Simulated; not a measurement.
Cu3+, 26 electrons, occupied as [Ar] 3d7.75 4d0.25 (fractional occupations, a model configuration). All-electron calculation, Dirac Kohn-Sham, HCTH/407, spin-unpolarised, spherical densities, finite nucleus; open shells fill j = l - 1/2 first; Fermi nuclear charge, rms radius 3.8823 fm. Program: a radial shooting solver on a logarithmic mesh with Libxc functionals.

Normalised radial functions P(r) = r R(r) (large component), r in bohr:

r,3d5/2,4d5/2
0.003472,0.0000,0.0000
0.004557,0.0000,0.0000
0.006029,0.0001,0.0000
0.007978,0.0001,0.0000
0.01056,0.0003,0.0001
0.01385,0.0007,0.0002
0.01833,0.0015,0.0004
0.02426,0.0032,0.0009
0.03184,0.0067,0.0019
0.04212,0.0142,0.0041
0.05574,0.0291,0.0084
0.07316,0.0566,0.0163
0.0968,0.1078,0.0309
0.1281,0.1945,0.0557
0.1695,0.3289,0.0938
0.2224,0.5082,0.1441
0.2943,0.7258,0.2033
0.3894,0.9317,0.2544
0.5111,1.0577,0.2735
0.6763,1.0549,0.2380
0.8948,0.9127,0.1342
1.175,0.6858,-0.0291
1.554,0.4292,-0.2429
2.056,0.2189,-0.4620
2.721,0.0848,-0.5983
3.571,0.0229,-0.5601
4.725,0.0036,-0.3795
6.252,0.0003,-0.1564
8.206,0.0000,-0.0367
10.86,0.0000,-0.0041

3d5/2: eigenvalue -52.558 eV, 0 radial nodes, <r> = 0.838 bohr, 90 % of the charge inside 1.41 bohr. 4d5/2 (empty): eigenvalue -16.706 eV, 1 radial node at r = 1.13 bohr, <r> = 3.34 bohr, 90 % of the charge inside 4.92 bohr.

The run behind this took 0.12 s of wall time on one thread (processor not recorded).
